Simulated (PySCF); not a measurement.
In(Me)(SH)2 (CH5InS2), SMILES [CH3][In]([SH])[SH].

Geometry: B3LYP-D3(BJ)/def2-SVP. The structure was generated by enumeration; whether it is a known compound was not checked. The def2 effective core potentials stand for the cores of In; spin–orbit coupling is left out. The values are those of a single conformer.

Two levels are set side by side: PBE/def2-TZVP (PySCF) and PBE0/def2-TZVP (PySCF). Same geometry, gas phase. Differences are taken from unrounded values.

| quantity | PBE0 |
|---|---|
| orbital gap (eV) | 6.00 |
| highest occupied level (eV) | -7.20 |
| lowest empty level (eV) | -1.20 |
| dipole moment (D) | 2.57 |
| mean polarisability (bohr³) | 92.3 |

Q: What does PBE give, and how far is it from PBE0? (An estimate is asked for; the answer gives what the named calculation found.)

A: 
```csv
quantity,PBE,PBE minus PBE0
orbital gap (eV),3.96,-2.04
highest occupied level (eV),-6.01,1.19
lowest empty level (eV),-2.04,-0.84
dipole moment (D),2.45,-0.12
mean polarisability (bohr³),96.0,3.6
```

Without exact exchange PBE keeps part of each electron's self-repulsion, which lifts occupied levels and narrows the gap. PBE's more diffuse valence density responds more strongly to a field. Differences between two approximate levels are no errors against the true value.

Rough cost on one machine, each run with all the roots and properties that it gave: PBE0 against PBE within a factor of 2.
